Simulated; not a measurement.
IZn (SMILES [Zn+][I]), charge +1, singlet, at a GFN2-xTB geometry (such geometries of metal compounds can be far from the true shape) (core potentials on I).

Here is a job for the program.
Input:
```yaml
crystal:
  periodic: [false, false, false]
  atoms:
    - {symbol: Zn, position_ang: [-0.00000000, -0.00000000, -1.52043851]}
    - {symbol: I, position_ang: [0.00000000, 0.00000000, 0.86062557]}
basis:
  gaussian:
    orbitals: def2-TZVP
hamiltonian:
  xc: pbe
total_charge: 1
```

Task: Predict the number of basis functions from the program with PBE/def2-TZVP.

Result: 98

Task: What total energy does PBE/def2-TZVP give?

Result: -2076.5434 Eh
